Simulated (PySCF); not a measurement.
HBCl2 (SMILES ClBCl), singlet, geometry from GFN2-xTB; PBE0/6-31+G*, IEF-PCM(chloroform) (PySCF).

Here is a job for PySCF.
```python
from pyscf import gto, scf, dft, solvent

mol = gto.M(
    atom='''
B    -0.50500940   -0.30371861   -0.36257489
H    -1.36125773   -0.81867646   -0.97732413
Cl   -0.33815679    1.38907437   -0.39373402
Cl    0.56676295   -1.25158792    0.55786334
''',
    basis='6-31+g*',
    verbose=3,
)

mf = dft.RKS(mol)
mf.xc = 'pbe0'
mf = mf.PCM()
mf.with_solvent.method = 'IEF-PCM'
mf.with_solvent.eps = 4.7113
mf.with_solvent.vdw_scale = 1.1
mf.kernel()
mf.analyze()
```

What the program printed (banner, timings and long lists left out; the charges that `analyze()` heads "Mulliken" are taken in meta-Löwdin orthogonalised orbitals and differ from plain Mulliken charges):

```
WARN: PCM is an experimental feature. It is still in testing.
Features and APIs may be changed in the future.

converged SCF energy = -945.545642253064
**** MO energy ****
MO #1   energy= -101.719190271446  occ= 2
MO #2   energy= -101.719177853443  occ= 2
MO #3   energy= -9.55018178964944  occ= 2
MO #4   energy= -9.55016086994562  occ= 2
MO #5   energy= -7.28266350697696  occ= 2
MO #6   energy= -7.28265627691814  occ= 2
MO #7   energy= -7.27827211686246  occ= 2
MO #8   energy= -7.2782640064895   occ= 2
MO #9   energy= -7.27590437239745  occ= 2
MO #10  energy= -7.27589575874054  occ= 2
MO #11  energy= -6.87378948608378  occ= 2
MO #12  energy= -0.906984271738817 occ= 2
MO #13  energy= -0.866746162107097 occ= 2
MO #14  energy= -0.544822976080053 occ= 2
MO #15  energy= -0.456439570738433 occ= 2
MO #16  energy= -0.453415650483431 occ= 2
MO #17  energy= -0.405160123458491 occ= 2
MO #18  energy= -0.355677410235976 occ= 2
MO #19  energy= -0.340353240354657 occ= 2
MO #20  energy= -0.337002413782865 occ= 2
MO #21  energy= -0.0532246847041375 occ= 0
MO #22  energy= 0.0155552900226175 occ= 0
MO #23  energy= 0.0352285884370698 occ= 0
MO #24  energy= 0.0407464929540611 occ= 0
MO #25  energy= 0.0544754864582937 occ= 0
MO #26  energy= 0.0756510821459406 occ= 0
MO #27  energy= 0.0915997235174375 occ= 0
MO #28  energy= 0.110376581582678  occ= 0
 ** Mulliken atomic charges  **
charge of    0B =      0.00085
charge of    1H =      0.03482
charge of    2Cl =     -0.01784
charge of    3Cl =     -0.01783
Dipole moment(X, Y, Z, Debye): -0.45817, -0.27570, -0.32882
```
